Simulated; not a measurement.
Neutral darmstadtium, configuration [Rn] 5f14 6d9 7s1 (a chosen configuration; the ground configuration is not known).

All-electron calculation, Dirac Kohn-Sham, LDA (Slater exchange, Perdew-Wang correlation), spin-unpolarised, spherical densities, finite nucleus; open shells fill j = l - 1/2 first; Fermi nuclear charge, rms radius 6.05 fm (estimated from 0.836 A^(1/3) + 0.57 fm). Program: a radial shooting solver on a logarithmic mesh with Libxc functionals.

Energy parts (eV):
| part | energy |
|---|---|
| total | -1225609.60 |
| kinetic | 1713358.52 |
| electron-nucleus | -3361666.86 |
| Hartree | 440544.15 |
| exchange-correlation | -17845.42 |

Orbitals (lengths in bohr, moments of r in powers of bohr; r(90%) holds 90 % of the orbital's charge):
orbital  occ.  eigenvalue (eV)      <r>   <1/r>  r(90%)  small-component weight
1s1/2       2        -182062.3  0.01018   177.4  0.0193                1.96e-01
2s1/2       2        -36654.48  0.04174   47.21  0.0674                4.82e-02
2p1/2       2        -35707.34  0.03254   47.78  0.0569                4.89e-02
2p3/2       4        -25933.68  0.04557   28.13  0.0743                3.74e-02
3s1/2       2        -9761.193   0.1103   16.62   0.164                1.69e-02
3p1/2       2        -9294.259   0.1021   16.67   0.156                1.70e-02
3p3/2       4        -6941.991   0.1253   11.43   0.188                1.36e-02
3d3/2       4        -6201.051   0.1069   11.34   0.167                1.35e-02
3d5/2       6        -5789.303   0.1133   10.53   0.175                1.28e-02
4s1/2       2        -2750.093   0.2370   7.084   0.340                6.56e-03
4p1/2       2        -2522.159   0.2324   7.012   0.338                6.49e-03
4p3/2       4        -1857.029   0.2752   5.226   0.397                5.16e-03
4d3/2       4        -1499.152   0.2668   5.060   0.394                4.94e-03
4d5/2       6        -1389.562   0.2783   4.771   0.410                4.66e-03
4f5/2       6        -918.8791   0.2577   4.556   0.393                4.31e-03
4f7/2       8        -886.8835   0.2631   4.448   0.400                4.20e-03
5s1/2       2        -694.1513   0.4704   3.271   0.663                2.46e-03
5p1/2       2        -593.1320   0.4787   3.169   0.679                2.36e-03
5p3/2       4        -404.8720   0.5641   2.473   0.799                1.82e-03
5d3/2       4        -257.1002   0.5996   2.267   0.865                1.58e-03
5d5/2       6        -230.1799   0.6259   2.147   0.903                1.47e-03
5f5/2       6         -57.8803   0.7452   1.751    1.13                1.03e-03
5f7/2       8         -52.5109   0.7640   1.704    1.16                9.82e-04
6s1/2       2        -117.3016   0.9781   1.428    1.38                6.97e-04
6p1/2       2         -82.1412    1.051   1.314    1.50                6.03e-04
6p3/2       4         -45.4563    1.299   1.010    1.87                3.99e-04
6d3/2       4          -7.4642    1.840  0.7118    2.84                1.99e-04
6d5/2       5          -5.0455    2.035  0.6447    3.19                1.64e-04
7s1/2       1          -8.2456    2.655  0.4816    3.92                8.84e-05
7p1/2       0          -2.5127    3.583  0.3559    5.53                4.49e-05
7p3/2       0          -0.7224    5.272  0.2410    8.35                1.89e-05

The highest occupied level is 6d5/2 at -5.046 eV. The density falls to 0.001 e/bohr^3 at r = 4.45 bohr. Summed over all electrons, <r^2> = 79.92 bohr^2, which gives a Langevin (diamagnetic) susceptibility term of -63.3 x 10^-6 cm^3/mol. The electron density at the nucleus is 2.903e+07 e/bohr^3.

Timing: the run behind this took 0.22 s on one thread (processor not recorded).
